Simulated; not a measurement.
Reactions of `CC(O)([SiH3])Cl`.

Isolated molecules relaxed with PBE0-D4/def2-TZVP; ΔE leaves out vibrations. CBS: MP2 limit from def2 TZ/QZ plus the TZ coupled-cluster correction, frozen cores. This one scheme is used for every species. def2 core potentials past Kr. For Ge, I outer-core shells are correlated without core-valence functions, which leaves a few kJ/mol of doubt a bond. Scalar relativity is left out up to krypton. Each species was taken in one conformer, which may not be the lowest.

| reaction | CCSD(T)/CBS(def2) (kJ/mol) |
| --- | --- |
| `CC(O)([SiH3])Cl` + `[NH2][GeH2][Cl]` → `C[NH][GeH2][Cl]` + `OC([SiH3])Cl` | 57 |
| `CC(O)([SiH3])Cl` + `NN[SiH3]` → `NN([SiH3])[SiH3]` + `CC(O)Cl` | ? |
| `CC(O)([SiH3])Cl` + `[AlH3]` → `C[C](O)([AlH2])[SiH3]` + HCl | -17 |
| `CC(O)([SiH3])Cl` → `CCO[SiH2]Cl` | ? |
| `CC(O)([SiH3])Cl` + HI → `CC(O)(Cl)I` + SiH₄ | 24 |
| `CC(O)([SiH3])Cl` + H–F → `CC(F)([SiH3])Cl` + H₂O | 10 |
| `CC(O)([SiH3])Cl` → `CC(Cl)[SiH2]O` | -169 |
| `CC(O)([SiH3])Cl` → `OCC[SiH2]Cl` | -148 |
| `CC(O)([SiH3])Cl` + `OB(O)S` → `OB(O)S[SiH3]` + `CC(O)Cl` | ? |
| `CC(O)([SiH3])Cl` + H–F → `OC(F)([SiH3])Cl` + CH₄ | 25 |

**Question.** Fill in the missing values. (An estimate is asked.)

**Answer.** The program gave: `CC(O)([SiH3])Cl` + `NN[SiH3]` → `NN([SiH3])[SiH3]` + `CC(O)Cl`: -75.1 kJ/mol; `CC(O)([SiH3])Cl` → `CCO[SiH2]Cl`: -256.1 kJ/mol; `CC(O)([SiH3])Cl` + `OB(O)S` → `OB(O)S[SiH3]` + `CC(O)Cl`: -72.1 kJ/mol.

Largest T1 diagnostic: 0.013, for `OB(O)S[SiH3]`.

Wall times of runs on species here (2 to 14 atoms): PBE0-D4/def2-TZVP relaxation (23 runs), 0.65 to 99 s each; PBE0-D4/def2-TZVP vibrational analysis (23 runs), 0.8 s to 5.1 min each. They ran on 2 to 4 threads of various AMD EPYC, Arm Neoverse and Intel Xeon processors (where recorded). Some hosts were shared, so the times are rough. The program was a development build.
